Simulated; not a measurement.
Species: C₂H₅F₂Ge, charge 0, multiplicity 2. It need not be the lowest isomer of its formula. SMILES: [CH2][Ge]([CH3])([F])[F]
Coordinates optimised at B3LYP-D3(BJ)/def2-TZVP:
```xyz
10

C      1.5610     0.1916    -1.1534
Ge     0.0220     0.0079    -0.0330
C     -1.7472     0.3414    -0.7444
F      0.0709    -1.6050     0.6303
F      0.2195     1.0312     1.3707
H      2.3883    -0.5021    -1.0794
H      1.6603     1.0007    -1.8656
H     -1.8089     1.3625    -1.1191
H     -1.9608    -0.3541    -1.5547
H     -2.4780     0.2064     0.0513
```
Charge 0, spin multiplicity 2.

Wanted: atomisation energy (electronic, to ground-state atoms), in kcal/mol. Cores are frozen in the correlated levels unless marked. Open shells are spin-unrestricted. No spin-orbit coupling. The frozen core is the preceding noble-gas configuration, with the filled d and f shells of earlier blocks. Non-relativistic. The coupled-cluster limit lacks core correlation, which all-electron functionals hold. Basis-set limits of correlation are two-point, X^-3; Hartree-Fock from the larger set.

```json
[
 {"level": "PBE-D3(BJ)/def2-TZVPD", "program": "unnamed code + dftd3", "atomisation energy (kcal/mol)": "894.2"},
 {"level": "revPBE-D4/def2-TZVPD", "program": "unnamed code + dftd4", "atomisation energy (kcal/mol)": "871.2"},
 {"level": "r2SCAN-D4/def2-TZVPD", "program": "unnamed code + dftd4", "atomisation energy (kcal/mol)": "886.4"},
 {"level": "PBE0-D3(BJ)/def2-TZVP", "program": "unnamed code + dftd3", "atomisation energy (kcal/mol)": "878.1"},
 {"level": "PBE0/def2-TZVP", "program": "unnamed code", "atomisation energy (kcal/mol)": "874.5"},
 {"level": "HSE06-D4/def2-TZVPD", "program": "unnamed code + dftd4", "atomisation energy (kcal/mol)": "879.1"},
 {"level": "RI-MP2/cc-pVTZ", "program": "unnamed code", "atomisation energy (kcal/mol)": "877.4"},
 {"level": "CCSD/cc-pVTZ", "program": "unnamed code", "atomisation energy (kcal/mol)": "848.0"},
 {"level": "CCSD/cc-pVQZ", "program": "unnamed code", "atomisation energy (kcal/mol)": "862.7"},
 {"level": "CCSD(T)/CBS(cc-pVTZ,cc-pVQZ)", "program": "unnamed code", "atomisation energy (kcal/mol)": "884.8"}
]
```
